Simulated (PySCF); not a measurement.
A PySCF script (with the pyscf-properties extension) for the NMR shieldings of SMILES C[N]([AlH2])[SiH2]C1CC1, C₄H₁₂AlNSi, on a GFN2-xTB geometry:

```python
import basis_set_exchange as bse
import numpy as np
from pyscf import gto, dft
from pyscf.prop import nmr

atoms = """
C     1.524972   -1.367768    0.558707
N     1.547227    0.086003    0.382197
Al    3.135649    0.750187   -0.171060
Si    0.042418    0.915208    0.680223
C    -1.289602    0.268010   -0.488387
C    -2.296728   -0.750387   -0.026013
C    -2.724677    0.656526   -0.269732
H     2.522390   -1.774872    0.352685
H     0.812171   -1.839589   -0.122176
H     1.251139   -1.638256    1.581367
H     4.378303   -0.165669   -0.106454
H     3.288694    2.177380   -0.724180
H     0.325148    2.336820    0.459956
H    -0.377440    0.647396    2.067504
H    -0.995774    0.177972   -1.529337
H    -2.614704   -1.512970   -0.722693
H    -2.243208   -1.096868    0.995332
H    -3.339403    0.865645   -1.132576
H    -2.956377    1.274483    0.584274
"""
names = dict.fromkeys(["C", "N", "Al", "Si", "H"], "pcSseg-1")
basis = {el: gto.basis.parse(bse.get_basis(n, elements=[el], fmt="nwchem")) for el, n in names.items()}
mol = gto.M(atom=atoms, basis=basis, charge=0, verbose=0)
mf = dft.RKS(mol, xc="PBE0")
mf.grids.level = 2
mf.grids.alignment = dft.numint.BLKSIZE   # the property module wants whole blocks of grid points
mf.conv_tol = 1e-9
mf.kernel()

calc = nmr.RKS(mf)   # GIAO
C = mf.mo_coeff
Co = C[:, mf.mo_occ > 0]
resp = mf.gen_response(singlet=True, hermi=2)
def vind(x):   # induced exchange potential for any number of trial vectors
    d = np.einsum("pi,xij,qj->xpq", C, 2 * x.reshape(-1, C.shape[1], Co.shape[1]), Co, optimize=True)
    return np.einsum("xpq,pi,qj->xij", resp(d - d.transpose(0, 2, 1)), C, Co, optimize=True).ravel()
mo1, _ = nmr.rhf.solve_mo1(calc, with_cphf=vind)
sigma = calc.kernel(mo1)
for i, s in enumerate(sigma):   # ppm
    print("%2d %-2s %9.2f" % (i, mol.atom_pure_symbol(i), np.trace(s) / 3))
```

Question: Give the expected output.

Answer: 
```
 0 C     148.01
 1 N     184.42
 2 Al    339.50
 3 Si    366.69
 4 C     189.70
 5 C     181.11
 6 C     187.70
 7 H      27.92
 8 H      28.33
 9 H      28.71
10 H      26.95
11 H      27.01
12 H      26.53
13 H      27.49
14 H      32.07
15 H      30.96
16 H      31.36
17 H      31.17
18 H      31.71
```

These numbers come from an equivalent density-fitted implementation of the same equations, which agrees with the script to about 0.01 ppm for H and up to a few tenths of a ppm for heavy atoms, so last digits may differ.

Size and cost of the density-fitted run: 193 basis functions, 60 s wall time on 1 thread of an Arm Neoverse N1, shared host; peak memory 0.86 GiB.
